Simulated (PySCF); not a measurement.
Predicted microwave data (PBE0/pcSseg-1 in PySCF (dipole) on a GFN2-xTB geometry, gas phase) for one isomer of C11H9N:

| Item | Value |
| --- | --- |
| Rotational constants | A = 2977, B = 552.4, C = 484.9 MHz |
| Dipole components | \|μa\| = 2.72 D, \|μb\| = 0.00 D, \|μc\| = 0.00 D |
| Inertial defect | -42.48 u·Å² |
| κ | -0.95 |

Question: Which candidate fits, each taken in the one conformer that was computed?
A. `[cH:1]1[cH:2][cH:3][c:4](-[c:5]2[cH:6][cH:7][n:8][cH:9][cH:10]2)[cH:11][cH:12]1` with C3–C4–C5–C6 -139° (4-phenylpyridine)
B. `[CH:1]#[C:2]/[C:3]([C:4]#[N:5])=[CH:6]/[CH:7]=[C:8]([CH:9]=[CH2:10])[CH:11]=[CH2:12]` with C3–C6–C7–C8 177°, C7–C8–C9–C10 -165°, C7–C8–C11–C12 -135°
C. `CC#Cc1c(C)cccc1C#N`
D. `[cH:1]1[cH:2][cH:3][c:4](-[c:5]2[cH:6][cH:7][cH:8][cH:9][n:10]2)[cH:11][cH:12]1` with C3–C4–C5–C6 0° (2-phenylpyridine)

Answer: A. It is c1ccc(-c2ccncc2)cc1, a near-prolate asymmetric top, point group C2. The candidates at the same level (rigid rotor, commonest isotopes):

```
                  SMILES  A (MHz)  B (MHz)  C (MHz)  μa (D)  μb (D)  μc (D)  Δ (u·Å²)  point group                        rotor
     c1ccc(-c2ccccn2)cc1     2951    578.8    483.9    0.97    1.48    0.00      0.00           Cs  near-prolate asymmetric top
      CC#Cc1c(C)cccc1C#N     1245    823.1    498.6    1.08    4.23    0.01     -6.27            –               asymmetric top
     c1ccc(-c2ccncc2)cc1     2977    552.4    484.9    2.72    0.00    0.00    -42.48           C2  near-prolate asymmetric top
C#C/C(C#N)=C/C=C(C=C)C=C     1777    451.0    364.3    3.72    3.61    0.25    -17.69           C1               asymmetric top
```

`c1ccc(-c2ccccn2)cc1` has B 5 % too high; `CC#Cc1c(C)cccc1C#N` has A 58 % too low; `C#C/C(C#N)=C/C=C(C=C)C=C` has A 40 % too low. In the right answer the symmetry axis of this C2 structure is a, so μb and μc vanish by symmetry. No structure here is proved a minimum.

Timing: 4 timed runs behind this (PBE0/pcSseg-1 NMR shielding; inputs of 21 atoms) took 42 to 83 s of wall time each, on one thread of Arm Neoverse V1 or Arm Neoverse V2 (where recorded). Some hosts were shared, so the times are rough.
